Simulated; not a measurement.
Nudged elastic band run: BClFH4N

Input file:

```yaml
crystal:
  periodic: [false, false, false]
  atoms:
    - { symbol: B, position_ang: [0.068502, -0.771907, 0.167285] }
    - { symbol: "N", position_ang: [-0.013969, -0.206774, 1.445711] }
    - { symbol: H, position_ang: [-0.892556, -0.117728, 1.952051] }
    - { symbol: H, position_ang: [0.813534, 0.09891, 1.957468] }
    - { symbol: F, position_ang: [1.260245, -0.901376, -0.455341] }
    - { symbol: Cl, position_ang: [-1.395167, -1.335319, -0.683231] }
    - { symbol: H, position_ang: [-0.623079, 3.217827, 1.364427] }
    - { symbol: H, position_ang: [-0.475608, 2.470168, 1.25203] }
basis:
  gaussian: { orbitals: cc-pVDZ }
hamiltonian:
  xc: pbe
neb:
  order_check: false
  images: 7
  f_tol: 0.05
  max_iterations: 60
  final_atoms:
    - { symbol: B, position_ang: [0.01841109, 0.35914836, 0.06339577] }
    - { symbol: "N", position_ang: [-0.1947268, 0.3580167, 1.70433095] }
    - { symbol: H, position_ang: [-0.44539658, -0.59353014, 2.01897203] }
    - { symbol: H, position_ang: [0.65985903, 0.65242981, 2.20266601] }
    - { symbol: F, position_ang: [1.09646365, -0.49793609, -0.14612875] }
    - { symbol: Cl, position_ang: [-1.60892314, -0.33803071, -0.55231061] }
    - { symbol: H, position_ang: [0.18147174, 1.52729726, -0.2648121] }
    - { symbol: H, position_ang: [-0.965257, 0.98640581, 1.97428669] }
  initial_path:
    images:
      - { positions_ang: [[0.068502, -0.771907, 0.167285], [-0.013969, -0.206774, 1.445711], [-0.892556, -0.117728, 1.952051], [0.813534, 0.09891, 1.957468], [1.260245, -0.901376, -0.455341], [-1.395167, -1.335319, -0.683231], [-0.623079, 3.217827, 1.364427], [-0.475608, 2.470168, 1.25203]] }
      - { positions_ang: [[0.0522602, -0.61963404, 0.14450763], [-0.01440797, -0.10564445, 1.56967102], [-0.89507012, -0.07699951, 2.08946821], [0.82525497, 0.21204664, 2.07361738], [1.23345758, -0.75234998, -0.48067341], [-1.44575387, -1.08025131, -0.72697129], [-0.57015094, 2.7269084, 1.09245165], [-0.44368785, 2.14972524, 1.23832881]] }
      - { positions_ang: [[0.03601839, -0.46736108, 0.12173025], [-0.01484693, -0.0045149, 1.69363104], [-0.89758423, -0.03627101, 2.22688542], [0.83697594, 0.32518328, 2.18976676], [1.20667016, -0.60332395, -0.50600582], [-1.49634075, -0.82518362, -0.77071157], [-0.51722288, 2.23598981, 0.8204763], [-0.41176771, 1.82928248, 1.22462762]] }
      - { positions_ang: [[0.01977659, -0.31508812, 0.09895288], [-0.0152859, 0.09661464, 1.81759106], [-0.90009835, 0.00445748, 2.36430264], [0.84869692, 0.43831992, 2.30591614], [1.17988275, -0.45429793, -0.53133824], [-1.54692762, -0.57011593, -0.81445186], [-0.46429481, 1.74507121, 0.54850095], [-0.37984756, 1.50883972, 1.21092644]] }
      - { positions_ang: [[0.00353479, -0.16281516, 0.0761755], [-0.01572486, 0.19774419, 1.94155108], [-0.90261247, 0.04518598, 2.50171985], [0.86041789, 0.55145657, 2.42206552], [1.15309533, -0.30527191, -0.55667065], [-1.5975145, -0.31504824, -0.85819215], [-0.41136675, 1.25415261, 0.2765256], [-0.34792742, 1.18839696, 1.19722525]] }
      - { positions_ang: [[0.00725386, -0.03232428, 0.07298057], [-0.06047535, 0.23781232, 1.88224605], [-0.7883085, -0.11449305, 2.3810329], [0.81027817, 0.57669988, 2.36721564], [1.13893741, -0.35343796, -0.45403517], [-1.60036666, -0.32079386, -0.78172176], [-0.26315713, 1.32243877, 0.14119117], [-0.50225981, 1.13789917, 1.39149061]] }
      - { positions_ang: [[0.01097294, 0.0981666, 0.06978564], [-0.10522583, 0.27788045, 1.82294102], [-0.67400452, -0.27417208, 2.26034594], [0.76013846, 0.60194319, 2.31236577], [1.12477949, -0.401604, -0.3513997], [-1.60321882, -0.32653947, -0.70525138], [-0.1149475, 1.39072493, 0.00585675], [-0.65659221, 1.08740138, 1.58575597]] }
      - { positions_ang: [[0.01469201, 0.22865748, 0.0665907], [-0.14997632, 0.31794857, 1.76363598], [-0.55970055, -0.43385111, 2.13965899], [0.70999875, 0.6271865, 2.25751589], [1.11062157, -0.44977005, -0.24876422], [-1.60607098, -0.33228509, -0.62878099], [0.03326212, 1.45901109, -0.12947768], [-0.8109246, 1.0369036, 1.78002133]] }
      - { positions_ang: [[0.01841109, 0.35914836, 0.06339577], [-0.1947268, 0.3580167, 1.70433095], [-0.44539658, -0.59353014, 2.01897203], [0.65985903, 0.65242981, 2.20266601], [1.09646365, -0.49793609, -0.14612875], [-1.60892314, -0.33803071, -0.55231061], [0.18147174, 1.52729726, -0.2648121], [-0.965257, 0.98640581, 1.97428669]] }
```

Launched with:

```bash
$ dft run input.yaml --threads 1 --pin off --max-ram 2048MiB --backend cpu --events-out ev --progress --plain --runs-dir out
```

Output, in part (warnings, iteration lines, the closing report on the highest movable image, with atoms numbered from 0):

```
NEB end point (image 0): max|allowed force component| = 1.386e-3 eV/Å (the criterion of neb.relax_end_points is 1.000e-2)
NEB end point (image 8): max|allowed force component| = 1.174e-2 eV/Å (the criterion of neb.relax_end_points is 1.000e-2)
NEB iter   1: max|band force component| = 9.597e0 eV/Å  barrier→ = 3.7127 eV  barrier← = 3.7313 eV  Δτ_max = 0.2000 Å  (240 SCF iters)
NEB iter   2: max|band force component| = 2.946e0 eV/Å  barrier→ = 2.5607 eV  barrier← = 2.5793 eV  Δτ_max = 0.2000 Å  (240 SCF iters)
NEB iter   3: max|band force component| = 5.509e0 eV/Å  barrier→ = 2.3100 eV  barrier← = 2.3286 eV  Δτ_max = 0.1005 Å  (213 SCF iters)
NEB iter   4: max|band force component| = 2.114e0 eV/Å  barrier→ = 1.8757 eV  barrier← = 1.8943 eV  Δτ_max = 0.1996 Å  (204 SCF iters)
NEB iter   5: max|band force component| = 1.305e0 eV/Å  barrier→ = 1.4929 eV  barrier← = 1.5115 eV  Δτ_max = 0.0977 Å  (209 SCF iters)
NEB iter   6: max|band force component| = 1.089e0 eV/Å  barrier→ = 1.4095 eV  barrier← = 1.4281 eV  Δτ_max = 0.0855 Å  (202 SCF iters)
NEB iter   7: max|band force component| = 5.937e-1 eV/Å  barrier→ = 1.4316 eV  barrier← = 1.4502 eV  Δτ_max = 0.1227 Å  (201 SCF iters)
NEB iter   8: max|band force component| = 6.145e-1 eV/Å  barrier→ = 1.6126 eV  barrier← = 1.6312 eV  Δτ_max = 0.0620 Å  (195 SCF iters)
NEB iter   9: max|band force component| = 8.080e-1 eV/Å  barrier→ = 1.5453 eV  barrier← = 1.5639 eV  Δτ_max = 0.0306 Å  (184 SCF iters)
NEB iter  10: max|band force component| = 1.110e0 eV/Å  barrier→ = 1.5318 eV  barrier← = 1.5504 eV  CI = image 5  Δτ_max = 0.0614 Å  (187 SCF iters)
NEB iter  11: max|band force component| = 5.461e-1 eV/Å  barrier→ = 1.5787 eV  barrier← = 1.5973 eV  CI = image 5  Δτ_max = 0.0778 Å  (190 SCF iters)
NEB iter  12: max|band force component| = 5.633e-1 eV/Å  barrier→ = 1.5884 eV  barrier← = 1.6070 eV  CI = image 5  Δτ_max = 0.0384 Å  (186 SCF iters)
NEB iter  13: max|band force component| = 2.307e-1 eV/Å  barrier→ = 1.5868 eV  barrier← = 1.6054 eV  CI = image 5  Δτ_max = 0.0175 Å  (184 SCF iters)
NEB iter  14: max|band force component| = 1.160e-1 eV/Å  barrier→ = 1.5865 eV  barrier← = 1.6051 eV  CI = image 5  Δτ_max = 0.0102 Å  (178 SCF iters)
NEB iter  15: max|band force component| = 3.626e-2 eV/Å  barrier→ = 1.5865 eV  barrier← = 1.6051 eV  CI = image 5  Δτ_max = 0.0000 Å  (345 SCF iters)
Total energy: -17462.22672324 eV, -641.7249957566 hartree
Atom 0 at    -0.082476     0.149793     0.270992 Å, force     0.007543     0.006327    -0.003688 eV/Å
Atom 1 at    -0.124555     0.261518     1.821330 Å, force    -0.006632    -0.000534    -0.001810 eV/Å
Atom 2 at    -0.898384    -0.213114     2.297756 Å, force    -0.001561    -0.003677     0.004374 eV/Å
Atom 3 at     0.774789     0.098142     2.288248 Å, force     0.003124     0.002456    -0.001141 eV/Å
Atom 4 at     1.142960    -0.168407    -0.250957 Å, force    -0.006426    -0.000455     0.001827 eV/Å
Atom 5 at    -1.554765    -0.621556    -0.471705 Å, force     0.003054     0.003609     0.003117 eV/Å
Atom 6 at    -0.252519     1.549357     0.017610 Å, force     0.000933    -0.003743     0.001532 eV/Å
Atom 7 at    -0.263148     1.398069     1.027126 Å, force    -0.000036    -0.003983    -0.004213 eV/Å
Dipole moment:     0.074036     0.196218     0.695765 e Å
```

The run converged. Neighbouring images differ by up to 1.3 eV, so the band resolves the path poorly. A vibrational analysis at the climbing image gives one clearly imaginary mode, 1259i cm⁻¹: a first-order saddle point. The orbitals stay closed-shell, which can raise the energy where a bond breaks towards radicals; this wasn't checked here.

Final band (atoms are numbered from 1 in the order of the input):

| image | path coordinate (Å) | energy (eV) | H7–H8 (Å) | B1–H7 (Å) | N2–H8 (Å) |
| --- | --- | --- | --- | --- | --- |
| 0 | 0.00 | 0.00 | 0.77 | 4.22 | 2.72 |
| 1 | 0.72 | 0.01 | 0.77 | 3.87 | 2.74 |
| 2 | 1.44 | 0.02 | 0.77 | 3.45 | 2.79 |
| 3 | 2.16 | 0.07 | 0.77 | 2.80 | 2.62 |
| 4 | 2.88 | 0.45 | 0.78 | 2.11 | 2.07 |
| 5 | 3.60 | 1.59 | 1.02 | 1.43 | 1.39 |
| 6 | 4.32 | 0.34 | 1.81 | 1.24 | 1.04 |
| 7 | 5.03 | 0.01 | 2.44 | 1.22 | 1.03 |
| 8 | 5.74 | -0.02 | 2.57 | 1.22 | 1.03 |

Run time: 4 min on 1 thread of Arm Neoverse V1, on a shared host, peak memory 0.12 GiB.
